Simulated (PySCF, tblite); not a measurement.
Isomers of C5H13NSSi. Computed values, GFN2-xTB/tblite, gas phase, harmonic and unscaled. This tight-binding method is rough: wavenumbers can miss measured ones by several per cent, in bad cases by 10 to 20. Modes of hydrogen on silicon and sulfur can be 10 to 20 % off. One conformer each.

Electronic energies: PBE0/pcSseg-1 single points on the GFN2-xTB geometries (PySCF, gas phase).

```tsv
SMILES	electronic energy, lowest = 0 (kcal/mol)
C=C(CN(C)C)S[SiH3]	25.3
C[C@H](N[SiH2]S)C1CC1	1.5
C=CCCN(C)[SiH2]S	11.0
C=CC[C@@H](C)N[SiH2]S	0.0
[H]/N=C(/CC)CCS[SiH3]	12.7
```

How do GFN2-xTB zero-point energies change the relative energies?

| SMILES | ZPE (kcal/mol) | of it from modes above 1550 cm⁻¹ | electronic (kcal/mol) | with ZPE, lowest = 0 (kcal/mol) | lowest mode (cm⁻¹) | rings |
| --- | --- | --- | --- | --- | --- | --- |
| C=CC[C@@H](C)N[SiH2]S | 104.7 | 56.4 | 0.0 | 0.0 | 43 | 0 |
| C[C@H](N[SiH2]S)C1CC1 | 105.7 | 54.2 | 1.5 | 2.5 | 36 | 1 |
| C=CCCN(C)[SiH2]S | 104.8 | 55.5 | 11.0 | 11.2 | 15 | 0 |
| [H]/N=C(/CC)CCS[SiH3] | 105.3 | 55.8 | 12.7 | 13.4 | 32 | 0 |
| C=C(CN(C)C)S[SiH3] | 105.4 | 54.9 | 25.3 | 26.1 | 47 | 0 |

The zero-point energies span 1.0 kcal/mol, from `C=CC[C@@H](C)N[SiH2]S` to `C[C@H](N[SiH2]S)C1CC1`. The order is unchanged.

And how do the electronic energies of GFN2-xTB itself compare?

`C=CC[C@@H](C)N[SiH2]S` 5.9; `C[C@H](N[SiH2]S)C1CC1` 0.0; `C=CCCN(C)[SiH2]S` 9.7; `[H]/N=C(/CC)CCS[SiH3]` 19.1; `C=C(CN(C)C)S[SiH3]` 20.4 kcal/mol, lowest = 0. Against the energies above, taken from the same isomer `C=CC[C@@H](C)N[SiH2]S`, the largest difference is 10.8 kcal/mol.

What do entropy and thermal enthalpy add at 298.15 K and 1 bar (rigid rotor, harmonic oscillator, one conformer each)?

```tsv
SMILES	point group	symmetry number	S (cal/(mol K))	H − H(0) (kcal/mol)	ZPE + H − H(0) − TS (kcal/mol)
C=CC[C@@H](C)N[SiH2]S	C1	1	110.5	8.20	79.9
C[C@H](N[SiH2]S)C1CC1	C1	1	107.6	7.82	81.4
[H]/N=C(/CC)CCS[SiH3]	C1	1	108.1	7.92	81.0
C=C(CN(C)C)S[SiH3]	C1	1	100.6	7.44	82.9
```

Not tabulated: `C=CCCN(C)[SiH2]S` (lowest mode only 14 cm⁻¹).

Wall time of the runs with 21 atoms in the input: PBE0/pcSseg-1 NMR shielding in PySCF (5 runs), 41 s to 1.8 min each. They ran on one thread of various Arm Neoverse and Intel Xeon processors. The hosts were shared, so the times are rough.
